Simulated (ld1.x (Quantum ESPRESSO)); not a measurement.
## Plane-wave convergence, RRKJ potential for mendelevium (Md)

* Element: Md
* Generator: ld1.x (Quantum ESPRESSO) 7.5
* Type: norm-conserving RRKJ (Kleinman–Bylander form)
* Functional: LDA (PZ)
* Relativity: scalar-relativistic
* Frozen core: [Xe] 4f14 5d10
* Valence charge: 23
* Reference configuration: 5f13 6s2 6p6 6d0 7s2 7p0
* Partial waves: 6p (bound): rc 2.25 bohr; 6d (bound, empty): rc 3.10 bohr; 5f (bound): rc 1.40 bohr; 6s (bound): rc 1.40 bohr
* Local potential: the s channel
* Core correction: none

Occupied shells without a wave of their own: 7s. They enter only through the test configuration that unscreens the potential.

The pseudo-atom Hamiltonian at the reference potential is diagonalised in spherical Bessel functions j_l(qr) that vanish at 20 bohr, with q² up to the cutoff. All-electron valence levels (Ry): 6p -1.8740, 7p -0.0635, 6d -0.0398, 5f -0.4078, 6s -4.5797, 7s -0.3165.

**Question.** How do the lowest levels (Ry) of each channel move with the cutoff, and are there ghosts?

**Answer.**

```json
{"cutoff (Ry)": "8", "p #1": "-1.8022", "p #2": "-0.0590", "d #1": "-0.0311", "d #2": "0.0690", "f #1": "0.1030", "s #1": "-3.5951", "s #2": "-0.2354", "Σ f·Δε (mRy)": "9216.3"}
{"cutoff (Ry)": "21", "p #1": "-1.8718", "p #2": "-0.0644", "d #1": "-0.0398", "d #2": "0.0672", "f #1": "0.1030", "s #1": "-4.4130", "s #2": "-0.3024", "Σ f·Δε (mRy)": "7028.6"}
{"cutoff (Ry)": "40", "p #1": "-1.8739", "p #2": "-0.0646", "d #1": "-0.0398", "d #2": "0.0672", "f #1": "0.1030", "s #1": "-4.5239", "s #2": "-0.3185", "Σ f·Δε (mRy)": "6761.5"}
{"cutoff (Ry)": "70", "p #1": "-1.8740", "p #2": "-0.0647", "d #1": "-0.0398", "d #2": "0.0672", "f #1": "-0.1202", "s #1": "-4.5749", "s #2": "-0.3223", "Σ f·Δε (mRy)": "3750.0"}
{"cutoff (Ry)": "110", "p #1": "-1.8740", "p #2": "-0.0647", "d #1": "-0.0398", "d #2": "0.0672", "f #1": "-0.4071", "s #1": "-4.5782", "s #2": "-0.3228", "Σ f·Δε (mRy)": "12.6"}
{"cutoff (Ry)": "200", "p #1": "-1.8740", "p #2": "-0.0647", "d #1": "-0.0398", "d #2": "0.0672", "f #1": "-0.4078", "s #1": "-4.5798", "s #2": "-0.3230", "Σ f·Δε (mRy)": "0.4"}
{"cutoff (Ry)": "400", "p #1": "-1.8740", "p #2": "-0.0647", "d #1": "-0.0398", "d #2": "0.0672", "f #1": "-0.4078", "s #1": "-4.5798", "s #2": "-0.3230", "Σ f·Δε (mRy)": "0.0"}
```

Result: no extra level below or beside the all-electron valence levels (p, d, f, s tested); 10 mRy is reached at 120 Ry and 1 mRy at 160 Ry.

Its largest configuration-test error is -413 meV.

The run behind this took 4.1 s on one thread (processor not recorded).
